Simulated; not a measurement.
**Redistribution: C2H11NSi3 + SiH2(CH3)(OH) → C2H10OSi3 + SiH2(CH3)(NH2)**

Species: C2H11NSi3 `C=C[Si](N)([SiH3])[SiH3]`, singlet; SiH2(CH3)(OH), singlet; C2H10OSi3 `C=C[Si](O)([SiH3])[SiH3]`, singlet; SiH2(CH3)(NH2), singlet. The partners trade NH2 for OH; both sit on Si, so the bond types are kept.

Shapes, held fixed at every level: PBE0-D4/def2-TZVP. Flexible molecules stand in one conformer, not always the lowest. Programs: an electronic-structure code. Electronic energies: no zero-point or thermal term.

Q: Estimate ΔE of this reaction.

A: The highest level, CCSD(T)/CBS estimate, gives ΔE = +7.3 kJ/mol; the levels span +6.1 to +9.1. The column of differences is taken from that level and isn't an error. No measured value is set beside it here. The CBS estimate extrapolates MP2 from def2-TZVPP and def2-QZVPP and adds CCSD(T) − MP2 in the triple-zeta set, cores frozen.

```tsv
level	kind	ΔE (kJ/mol)	less CCSD(T)/CBS estimate
PBE-D4/def2-TZVPP	GGA	+6.1	-1.2
wB97M-V/def2-TZVPP	range-separated hybrid	+7.0	-0.3
B2PLYP/def2-TZVPP	double hybrid	+6.1	-1.2
MP2/def2-TZVPP	perturbation theory	+9.1	+1.8
CCSD/def2-SVP	coupled cluster or CI	+8.0	+0.7
CCSD(T)/def2-TZVPP	coupled cluster or CI	+7.4	+0.1
CCSD/def2-TZVPP	coupled cluster or CI	+7.1	-0.2
CCSD(T)/CBS estimate	coupled cluster or CI	+7.3	0.0
```

Cost: 23 of the runs behind this (inputs of 9 to 17 atoms) took 1.8 s to 2.3 min of wall time each (median 4.5 s), on 2 to 3 threads (processor not recorded), plus one NVIDIA H100 GPU for 11 of the runs. Some GPUs were shared with other jobs. The program was a development build.
